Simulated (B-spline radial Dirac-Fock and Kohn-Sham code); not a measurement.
# Binding energies of U¹⁶⁺ at several levels of theory

System: uranium as U¹⁶⁺ in the configuration [Xe] 4f14 5d8.

The density-functional columns are spherical, spin-unpolarised Dirac-Kohn-Sham results without Breit or QED terms: −ε is minus the orbital energy of the initial state and ΔSCF the difference of two total energies. The reference in the last column comes from Dirac-Fock (average of configuration) total-energy differences with a finite nucleus, the Breit interaction including its frequency dependence, and self-energy and vacuum-polarisation corrections. All numbers are from a radial finite-basis atomic code, in eV; a selection of levels is shown. The Kohn-Sham columns are given as differences from the reference. For the 1s level of heavy atoms much of the gap between ΔSCF and the reference is the Breit and QED part, -735.9 eV here; for other levels the error of the functional can be larger.

```
     level  LDA −ε − DF  LDA ΔSCF − DF  Dirac-Fock
    K (1s)        -46.1         +732.3    115905.5
   L1 (2s)       -192.4          -36.1     22075.4
L2 (2p1/2)       -119.1          +83.5     21260.3
L3 (2p3/2)       -160.1           -1.1     17478.2
   M1 (3s)       -122.6          -69.6      5865.9
M2 (3p1/2)        -98.0          -41.1      5497.9
M3 (3p3/2)        -99.6          -49.8      4618.4
   N1 (4s)        -74.8          -47.3      1752.3
N2 (4p1/2)        -64.2          -36.6      1586.0
N3 (4p3/2)        -62.9          -37.3      1353.9
N6 (4f5/2)        -26.8           -0.8       693.7
N7 (4f7/2)        -27.1           -1.4       683.0
   O1 (5s)        -28.1          -11.9       615.8
O2 (5p1/2)        -21.5           -5.7       547.2
O3 (5p3/2)        -22.0           -7.4       489.3
 O4,5 (5d)        -12.2           +1.3       379.6
```

Values without a named source are computed, but for edge energies of neutral atoms, which are taken from tables.
